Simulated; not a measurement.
The numbers below are computed, except where a source is named.
Kr III, configuration [Ar] 3d10 4s2 4p4. Level of theory: scalar-relativistic Kohn-Sham, r2SCAN, spin-polarised, spherical densities, finite nucleus; open shells are filled with parallel spins first; meta-GGA in the generalised Kohn-Sham scheme; Fermi nuclear charge, rms radius 4.1884 fm (a radial shooting solver on a logarithmic mesh with Libxc functionals).

X-ray form factor f0, the Fourier transform of the density (f0(0) = 34):

sin(theta)/lambda (1/angstrom)  f0 (electrons)
0.05                                    33.539
0.1                                     32.265
0.15                                    30.454
0.2                                     28.423
0.25                                    26.417
0.3                                     24.571
0.4                                     21.446
0.5                                     18.858
0.6                                     16.559
0.8                                     12.628
1                                        9.754
1.25                                     7.567
1.5                                      6.379
2                                        5.061

The calculation behind this needed 0.2 s on one thread of Arm Neoverse N1. The host was shared with other jobs.
